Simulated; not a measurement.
A geometry relaxed with B3LYP-D3(BJ)/def2-TZVP, charge 0, multiplicity 1:

```xyz
5

S      2.1093    -0.7011    -0.0483
S     -0.0765     1.6295    -0.4406
C     -0.7004    -0.0436    -0.2414
C      0.7011     0.0279    -0.1983
S     -2.0336    -0.9127    -0.1759
```

Problem. Write the SMILES of this molecule.

Solution. `S=c1sc1=S`
